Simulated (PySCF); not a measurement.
A species of formula C3H12BN has this rotational fingerprint, computed with PBE0-D3(BJ)/def2-SVP geometry optimisation, gas phase in PySCF:

| Item | Value |
| --- | --- |
| Rotational constants | A = 10521, B = 2173, C = 1990 MHz |
| Dipole components | \|μa\| = 2.31 D, \|μb\| = 4.39 D, \|μc\| = 1.29 D |
| Inertial defect | -26.63 u·Å² |
| κ | -0.96 |

Problem. Which structure is it? (One computed conformer of each.)
A. `[CH3:1][BH2-:2][NH2+:3][CH2:4][CH3:5]` with C1–B2–N3–C4 180°, B2–N3–C4–C5 180°
B. `[BH3-:1][NH2+:2][CH2:3][CH2:4][CH3:5]` with B1–N2–C3–C4 178°, N2–C3–C4–C5 63°
C. `[CH3:1][CH2:2][CH2:3][BH2-:4][NH3+:5]` with C1–C2–C3–B4 178°, C2–C3–B4–N5 65°
D. B(NMe3)H3, `[H]B([H])([H])<-N(C)(C)C`
E. `[CH3:1][CH:2]([CH3:3])[BH2-:4][NH3+:5]` with C1–C2–B4–N5 59°

Solution. C. It is CCC[BH2-][NH3+], a near-prolate asymmetric top, point group C1. The candidates at the same level (rigid rotor, commonest isotopes):

```tsv
SMILES	A (MHz)	B (MHz)	C (MHz)	μa (D)	μb (D)	μc (D)	Δ (u·Å²)	point group	rotor
C[BH2-][NH2+]CC	15675	1925	1816	4.78	2.69	0.00	-16.38	Cs	near-prolate asymmetric top
CCC[BH2-][NH3+]	10521	2173	1990	2.31	4.39	1.29	-26.63	C1	near-prolate asymmetric top
CC(C)[BH2-][NH3+]	7145	3083	2396	4.59	2.34	1.40	-23.70	C1	asymmetric top
[BH3-][NH2+]CCC	11521	2317	2134	5.86	0.20	1.43	-25.12	C1	near-prolate asymmetric top
[H]B([H])([H])<-N(C)(C)C	4749	4566	4565	5.15	0.00	0.00	-106.41	C3v	prolate symmetric top
```

`CC(C)[BH2-][NH3+]` has B 42 % too high; `C[BH2-][NH2+]CC` has A 49 % too high; `[H]B([H])([H])<-N(C)(C)C` has C 129 % too high; `[BH3-][NH2+]CCC` has A 10 % too high. No structure here is proved a minimum.

Cost: 5 timed runs behind this (PBE0-D3(BJ)/def2-SVP geometry optimisation; inputs of 17 atoms) took 22 to 83 s of wall time each (median 56 s), on one thread of AMD EPYC or Arm Neoverse V2 (where recorded). Some hosts were shared, so the times are rough.
